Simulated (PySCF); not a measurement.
**Gd(III) with different ligands**

Computed with PySCF 2.14.0, PBE0, def2-SVP on the ligands, density fitting, scalar-relativistic core potentials, no spin-orbit coupling, vacuum. The metal has lcecp-1-SVP with ECP53. Each complex is relaxed within the symmetry of a template of the same shape. Distances are means of the shortest metal–ligand contacts, charges and spins Mulliken's; removal energies are rigid, with the ligand's formal charge and no counterpoise, so too large; for an anion taken off a cation in vacuum most of it is the attraction of opposite charges, and multiply charged cations can part far more cheaply with an electron moved from ligand to metal. lcecp potentials hold a fixed number of 4f electrons in the core, out of states, spins and gaps. Ligands: NCS thiocyanate bound by N.

```csv
complex,point group,M–first ligand (Å),charge on M (e),removal of one first-named ligand (eV),"strongest infrared band, degenerate modes summed (cm⁻¹)",unstable modes (below −25 cm⁻¹)
[Gd(SH)2]+,"C2, nearly C2v",2.499,1.11,14.37,390,0
[Gd(NCS)2]+,C2v,2.098,1.45,12.91,2003,0
```

Task: Order these by the energy to remove one first-named ligand, lowest first.
A. [Gd(BH4)2]+
B. [Gd(OCH3)2]+
C. [Gd(CH3)2]+
D. [GdI2]+
E. [GdF2]+

Result: D (12.58), A (13.72), C (15.59), B (16.20), E (17.58).

Task: What else do they give?

Result: 
| complex | point group | M–first ligand (Å) | charge on M (e) | removal of one first-named ligand (eV) | strongest infrared band, degenerate modes summed (cm⁻¹) | unstable modes (below −25 cm⁻¹) |
| --- | --- | --- | --- | --- | --- | --- |
| [Gd(BH4)2]+ | C2 | 2.163 | 1.10 | 13.72 | 2196 | 0 |
| [Gd(CH3)2]+ | C2 | 2.280 | 1.28 | 15.59 | 470 | 0 |
| [Gd(OCH3)2]+ | C2 | 1.977 | 1.42 | 16.20 | – | 2 (soft) |
| [GdF2]+ | C2v | 1.950 | 1.66 | 17.58 | 654 | 0 |
| [GdI2]+ | C2v | 2.751 | 1.12 | 12.58 | 216 | 0 |

Members with unstable modes aren't minima as they stand: saddle points kept by symmetry or, where the modes are soft, flat surfaces and noise. Moved off a saddle point of the template and relaxed again: [Gd(CH3)2]+, [Gd(OCH3)2]+. One start shape was tried for each, so a minimum needn't be the lowest isomer.

Cost: 28 timed runs behind this (inputs of 3 to 11 atoms) needed 0.2 s to 2.8 min of wall time each (median 14 s), on 2 threads of various Arm Neoverse and Intel Xeon processors. The hosts were shared with other jobs.
